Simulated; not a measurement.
All-electron atom: the seaborgium ion Sg6+ in [Rn] 5f14.

Calculated with a radial shooting solver on a logarithmic mesh with Libxc functionals: Dirac Kohn-Sham, PBE, spin-unpolarised, spherical densities, point nucleus.

Energy parts (eV):
part                       energy
total                 -1110802.80
kinetic                1519637.44
electron-nucleus      -3009352.31
Hartree                 396005.86
exchange-correlation    -17093.79

Orbitals (lengths in bohr, moments of r in powers of bohr; <r^-3> diverges for s and p1/2; r(max) is where P^2 peaks):
| orbital | occ. | eigenvalue (eV) | <r^-3> | <r> | r(max) |
|---|---|---|---|---|---|
| 1s1/2 | 2 | -166010.6 | - | 0.01081 | 0.006024 |
| 2s1/2 | 2 | -32905.69 | - | 0.04451 | 0.03827 |
| 2p1/2 | 2 | -31831.33 | - | 0.03519 | 0.02593 |
| 2p3/2 | 4 | -23834.83 | 59880 | 0.04757 | 0.03693 |
| 3s1/2 | 2 | -8717.805 | - | 0.1172 | 0.1094 |
| 3p1/2 | 2 | -8238.135 | - | 0.1092 | 0.1004 |
| 3p3/2 | 4 | -6328.203 | 15840 | 0.1313 | 0.1218 |
| 3d3/2 | 4 | -5630.113 | 2858 | 0.1122 | 0.09255 |
| 3d5/2 | 6 | -5283.381 | 1995 | 0.1184 | 0.09794 |
| 4s1/2 | 2 | -2454.557 | - | 0.2521 | 0.2425 |
| 4p1/2 | 2 | -2231.588 | - | 0.2487 | 0.2376 |
| 4p3/2 | 4 | -1699.718 | 4516 | 0.2898 | 0.2774 |
| 4d3/2 | 4 | -1366.049 | 788.2 | 0.2821 | 0.2636 |
| 4d5/2 | 6 | -1275.779 | 531.8 | 0.2934 | 0.2742 |
| 4f5/2 | 6 | -836.4761 | 141.7 | 0.2738 | 0.2262 |
| 4f7/2 | 8 | -810.5750 | 129.7 | 0.2791 | 0.2307 |
| 5s1/2 | 2 | -647.4584 | - | 0.5054 | 0.4877 |
| 5p1/2 | 2 | -552.7944 | - | 0.5178 | 0.4956 |
| 5p3/2 | 4 | -407.8504 | 1222 | 0.6019 | 0.5727 |
| 5d3/2 | 4 | -273.8750 | 187.6 | 0.6469 | 0.5985 |
| 5d5/2 | 6 | -252.9037 | 123.7 | 0.6739 | 0.6214 |
| 6s1/2 | 2 | -159.2176 | - | 1.070 | 0.9963 |
| 6p1/2 | 2 | -128.3128 | - | 1.159 | 1.062 |
| 6p3/2 | 4 | -101.3837 | 217.4 | 1.375 | 1.257 |
| 5f5/2 | 6 | -100.2654 | 21.45 | 0.8414 | 0.6971 |
| 5f7/2 | 8 | -96.5071 | 19.17 | 0.8626 | 0.7115 |

The highest occupied level is 5f7/2 at -96.507 eV. The density falls to 0.001 e/bohr^3 at r = 2.81 bohr.

Timing: the calculation behind this needed 0.28 s of wall time on one thread (processor not recorded).
